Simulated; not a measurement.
Polarisabilities and homonuclear dispersion coefficients (atomic units). Level of theory: scalar-relativistic Kohn-Sham, LDA (Slater exchange, Perdew-Wang correlation), spin-polarised, spherical densities, finite nucleus; open shells are filled with parallel spins first (spin-orbit coupling, left out, can overturn this in heavy ions); Fermi nuclear charge, rms radius of each element as measured or else 0.836 A^(1/3) + 0.57 fm (a radial shooting solver on a logarithmic mesh with Libxc functionals). Response by self-consistent Sternheimer equations with the Hartree and adiabatic LDA kernel, the relativistic mass of each level held fixed and spin-orbit coupling left out. For heavy and open-shell atoms this level of theory can miss by tens of per cent. "Uncoupled" leaves out the induced potential. Quadrupole and octupole values are given only where no p, d or f shell is open.

species	configuration	alpha1 (bohr^3)	alpha1, uncoupled	alpha2 (bohr^5)	alpha3 (bohr^7)	C6	C8	recommended alpha1
Au	[Xe] 4f14 5d10 6s1	34.24	64.05	350.2	4451	317.4	12440	36 +/- 3
Tl+	[Hg]	19.33	38.69	89.20	936.8	155.7	3931	-
Bh	[Rn] 5f14 6d5 7s2	51.93	108.3	-	-	663.9	-	38 +/- 4
He+	1s1	0.3265	0.3241	0.3145	0.7735	0.1251	0.6818	-
P+	[Ne] 3s2 3p2	14.35	23.23	-	-	73.68	-	-
Li	[He] 2s1	143.6	165.5	1715	46490	1142	89170	164.113 +/- 0.0005
Ti	[Ar] 3d2 4s2	95.56	182.1	-	-	1075	-	87 +/- 10
N+	[He] 2s2 2p2	3.884	5.555	-	-	8.402	-	-
Ho	[Xe] 4f11 6s2	140.1	272.5	-	-	1999	-	165 +/- 10

Recommended values: Schwerdtfeger and Nagle, table of static dipole polarisabilities (2023 update), measured or computed.

Time and hardware: 9 timed runs behind this took 0.08 to 3.1 s of wall time each (median 0.8 s), on one thread (processor not recorded).
